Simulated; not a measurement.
Two members of one family (Series CuX(C2H4)), computed with an electronic-structure code in the gas phase. The two geometries come from different levels. Binding counts from free atoms in the multiplicity of their measured ground term, without zero-point energy. Names give formal oxidation states. The structures are stationary points that may keep the symmetry of their start.

First: Cu(C2H4)H (singlet, charge 0, r2SCAN-D4/def2-TZVP geometry).

```csv
atom,x (Å),y (Å),z (Å)
Cu1,-0.794,-0.380,0.977
C2,0.912,-0.114,-0.160
C3,-0.143,0.481,-0.784
H4,1.577,0.450,0.488
H5,1.221,-1.124,-0.412
H6,-0.708,-0.036,-1.555
H7,-0.353,1.538,-0.655
H8,-1.712,-0.814,2.100
```

```csv
level,HOMO (eV),LUMO (eV),gap (eV),binding per atom (eV)
PBE-D4/def2-SVP,-5.17,-2.46,2.71,3.67
PBE-D4/def2-TZVP,-5.35,-2.68,2.67,3.60
B3LYP-D4/def2-TZVP,-6.25,-1.95,4.30,3.51
PBE0-D4/def2-SVP,-6.23,-1.52,4.70,3.57
PBE0-D4/def2-TZVPD,-6.39,-1.80,4.59,3.52
```

Metal–donor distances: 2 × C 2.07 Å, 1 × H 1.51 Å.

Second: Cu(C2H4)Br (singlet, charge 0, PBE0-D4/def2-SVP geometry).

```
atom   x (Å)   y (Å)   z (Å)
 Cu1  -0.371   0.729  -0.909
  C2  -0.192  -0.091   0.967
  C3   0.625  -0.761   0.096
  H4   0.188   0.723   1.593
  H5  -1.194  -0.462   1.207
  H6   0.303  -1.689  -0.388
  H7   1.685  -0.504  -0.002
 Br8  -1.045   2.055  -2.564
```

Question: Estimate how these quantities change from the first to the second (second minus first).

Answer: 
| level | Δ HOMO (eV) | Δ LUMO (eV) | Δ gap (eV) | Δ binding per atom (eV) |
| --- | --- | --- | --- | --- |
| PBE-D4/def2-SVP | -0.27 | -0.27 | 0.00 | 0.16 |
| PBE-D4/def2-TZVP | -0.42 | -0.27 | 0.15 | 0.15 |
| B3LYP-D4/def2-TZVP | -0.46 | -0.33 | 0.12 | 0.12 |
| PBE0-D4/def2-SVP | -0.44 | -0.38 | 0.07 | 0.16 |
| PBE0-D4/def2-TZVPD | -0.63 | -0.34 | 0.29 | 0.16 |

Metal–donor distances: 2 × C 2.06 Å, 1 × Br 2.22 Å.

Run times: 20 timed runs behind this (inputs of 8 atoms) needed 0.8 to 14 s of wall time each (median 2.4 s), on 4 threads of Arm Neoverse V1. For example: PBE-D4/def2-SVP single point (2 runs), 0.8 to 1.4 s each; PBE0-D4/def2-SVP single point (2 runs), 1.1 to 1.9 s each; PBE-D4/def2-TZVP single point (6 runs), 1.6 to 14 s each; PBE0-D4/def2-TZVP single point (2 runs), 1.7 to 4.6 s each; PBE0-D4/def2-SVP relaxation, 9 s; r2SCAN-D4/def2-TZVP relaxation, 12 s. Each time covers all that its run computed. The hosts were shared, so the times are rough. The program was a development build.
